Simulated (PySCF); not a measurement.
Y2(mu-F)2(F)4 (F6Y2), SMILES [F][Y]([F])[F].[F][Y]([F])[F] (of the two monomers; the molecule is their bridged dimer), neutral, multiplicity 1. Atoms are numbered in the order given.

```xyz
8

Y      0.0000     0.0000     1.7522
Y      0.0000     0.0000    -1.7522
F     -1.3257     0.0000     0.0000
F      0.0000     1.6978     2.7983
F      0.0000    -1.6978     2.7983
F      1.3257     0.0000     0.0000
F      0.0000     1.6978    -2.7983
F      0.0000    -1.6978    -2.7983
```

Geometry: PBE-D3(BJ)/def2-SVP. The def2 effective core potentials stand for the cores of Y; spin–orbit coupling is left out.

Level of theory: PBE-D3(BJ)/def2-SVP (PySCF).

Frequencies are harmonic and unscaled.

Computed vibrational spectrum:
```
mode  ν (cm⁻¹)  IR (km/mol)  moving atoms (share of kinetic energy)
----  --------  -----------  --------------------------------------
1           37          3.8                                  F 99 %
2           59          0.0                                 F 100 %
3           71          0.0                          F 65 %, Y 35 %
4           80         62.1                          F 82 %, Y 18 %
5           93          0.0                          F 57 %, Y 43 %
6          114          0.0                          F 87 %, Y 13 %
7          127          0.0                                 F 100 %
8          138         26.3                          F 88 %, Y 12 %
9          184         21.9                          F 88 %, Y 12 %
10         194          0.0                          Y 62 %, F 38 %
11         351          0.0                          F 88 %, Y 12 %
12         382        112.3                          F 79 %, Y 21 %
13         423          0.0                          F 89 %, Y 11 %
14         438        311.4                          F 83 %, Y 17 %
15         596        171.5                          F 90 %, Y 10 %
16         613          0.0                          F 86 %, Y 14 %
17         617          0.0                          F 75 %, Y 25 %
18         624        316.3                          F 74 %, Y 26 %
```
